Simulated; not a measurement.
Program: an electronic-structure code.

Input file:

```yaml
crystal:
  periodic: [false, false, false]
  atoms:
    - { symbol: Zr, position_ang: [0.009301, 0.0, 0.051056] }
    - { symbol: Cl, position_ang: [0.125657, 0.0, 2.420494] }
    - { symbol: F, position_ang: [1.769006, 0.0, -0.662556] }
    - { symbol: F, position_ang: [-0.904022, 1.544216, -0.570396] }
    - { symbol: F, position_ang: [-0.904022, -1.544216, -0.570396] }
    - { symbol: Cl, position_ang: [-0.094021, 0.0, 5.233896] }
magnetization:
  spin_polarized: true
  initial_magnetization: 1
basis:
  gaussian: { orbitals: def2-SVP }
hamiltonian:
  xc: pbe
  dispersion: d4
neb:
  order_check: false
  images: 9
  f_tol: 0.5
  max_iterations: 8
  final_atoms:
    - { symbol: Zr, position_ang: [0.009301, 0.0, 0.051056] }
    - { symbol: Cl, position_ang: [0.125657, 0.0, 2.420494] }
    - { symbol: F, position_ang: [1.769006, 0.0, -0.662556] }
    - { symbol: F, position_ang: [-0.904022, 1.544216, -0.570396] }
    - { symbol: F, position_ang: [-0.904022, -1.544216, -0.570396] }
    - { symbol: Cl, position_ang: [-0.094021, 0.0, 5.233896] }
  initial_path: idpp
```

Run as:

```bash
$ dft run input.yaml --threads 4 --pin off --max-ram 5120MiB --backend cpu --events-out ev --progress --plain --runs-dir out
```

Q: What does the program answer?

A: The input was rejected before any iteration.

```
Error: invalid value for `neb.final_atoms`: is identical to crystal.atoms — the two endpoints must differ for a path to exist
```

Cost: the PBE-D4/def2-SVP path search behind this (6 atoms in its input) lasted 0.02 s of wall time on 4 threads of Arm Neoverse V2. The host was shared, and the program was a development build.
